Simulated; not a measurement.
Someone proposes this structure and relaxes it. Zn(Et)(SH), ligands placed rigidly round Zn1: bent 120, second arrangement.

```xyz
10

Zn     1.4893     0.1609    -0.7745
C     -0.2901     0.1609     0.2528
C     -1.5127    -0.1093    -0.6149
H     -0.3973     1.1299     0.7371
H     -0.2320    -0.5875     1.0408
H     -1.4625    -1.0895    -1.0848
H     -1.6239     0.6413    -1.3971
H     -2.4130    -0.0803     0.0016
S      3.4895     0.1609     0.3803
H      2.9527    -0.3873     1.4587
```
Charge 0, spin multiplicity 1.

Calculation: PBE/def2-TZVP, restricted.

After 39 energy evaluations the energy has fallen by 88.7 kJ/mol and the intended bonds are there, in a shape that is linear. The end point (C1): minimum.

Final distances Zn1–C2 1.956 Å, Zn1–S9 2.190 Å; angles at Zn1 179°.

Bonds are judged by distance (1.2 times the sum of covalent radii, 1.32 for bridging hydrogen, 1.5 where pieces are held stiffly; atoms across a flat four-ring of two O, N, S or halogen bridges, and doubly bridged s-block atoms, are not joined).
